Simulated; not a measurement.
Results of a calculation; reference values are marked as such.
Task: All-electron atom: the curium ion Cm8+ in [Xe] 4f14 5d10 5f(5/2: 3, 7/2: 0) 6s1 6p6 (not the ground configuration). Code: a radial shooting solver on a logarithmic mesh with Libxc functionals. Model: Dirac Kohn-Sham, BLYP, spin-unpolarised, spherical densities, finite nucleus; Fermi nuclear charge, rms radius 5.8153 fm.

Spin-orbit splittings of the eigenvalues, e(l+1/2) - e(l-1/2), with zeta = 2 splitting/(2l+1) and mean radii in bohr:

| shell | occ. | splitting (eV) | zeta (eV) | <r> j=l-1/2 | <r> j=l+1/2 |
|---|---|---|---|---|---|
| 2p | 6 | 4740 | 3160 | 0.04254 | 0.05333 |
| 3p | 6 | 1104 | 736.2 | 0.1292 | 0.1486 |
| 3d | 10 | 218.5 | 87.40 | 0.1278 | 0.1334 |
| 4p | 6 | 294.3 | 196.2 | 0.2961 | 0.3336 |
| 4d | 10 | 53.35 | 21.34 | 0.3285 | 0.3395 |
| 4f | 14 | 14.42 | 4.121 | 0.3246 | 0.3300 |
| 5p | 6 | ? | ? | 0.6319 | 0.7086 |
| 5d | 10 | 11.44 | 4.575 | 0.7748 | 0.7997 |
| 5f | 3 | 1.921 | 0.5489 | 1.013 | 1.029 |
| 6p | 6 | 16.90 | 11.27 | 1.343 | 1.497 |

Estimate the 5p splitting.

Result: 74.41 eV (zeta = 49.60 eV).

Time and hardware: the calculation behind this took 0.22 s on one thread (processor not recorded).
